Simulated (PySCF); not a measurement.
Unknown compound

Molecular formula: C$_{2}$H$_{10}$OSi$_{4}$. Simulated spectra:

$^{1}$H NMR (600 MHz, computed): δ 5.69 (m, 1H), 5.65 (m, 1H), 5.64 (m, 1H), 3.55 (m, 3H), 3.46 (d, 3H), 2.26 (d, 1H).

$^{13}$C{$^{1}$H} NMR (computed): δ 106.2 (CH), 91.9 (C).

Computational details: PBE0/pcSseg-1 with gauge-including orbitals, GFN2-xTB structure, in PySCF (one averaged value for each set of equivalent atoms, non-relativistic Hamiltonian, gas phase, single conformer).

Referencing at the same level of theory: TMS for $^{1}$H and $^{13}$C.

**Question.** Propose a structure and justify it.

**Answer.** 
Rings plus π bonds: 2 (no ring in the answer). 2 carbon signals for 2 carbons: no two carbons are equivalent. Carbon types of the structure: 1 × C, 1 × CH, leaving 9 H on heteroatoms. δC 106.2: terminal alkyne carbon. δC 91.9: alkyne carbon; sp carbons lie upfield of alkene carbons because the cylindrical π system leaves one tensor component strongly shielded. δH 5.69, 5.64: hydrogen on a silicon bonded to O, Si. δH 5.65: hydrogen on a silicon bonded to C, O, Si. δH 3.55, 3.46: hydrogen on a silicon bonded to Si. δH 2.26: hydrogen on a terminal alkyne carbon; it lies on the axis of the triple bond, in its shielding cone.

Structure: `C#C[Si@@H]([SiH3])O[SiH2][SiH3]`.

This is the structure that produced the data.

Shifts are as computed. Against solution values, carbons near 30 ppm lie about +3 ppm off and those near 130 ppm about +5 ppm. Of 1309 compounds with measured shifts, 239 miss one by over three times the rms of a fit or turn the order of signals round; such compounds aren't used in these exercises. Multiplicities follow the n + 1 count of equivalent neighbours, as no J values were calculated; m marks all less simple cases, F and P coupling included.

The PBE0/pcSseg-1 NMR shielding run behind this (17 atoms in its input) took 36 s on one thread of Arm Neoverse V1, with a peak memory of 0.92 GiB. The host was shared, so the time is rough.
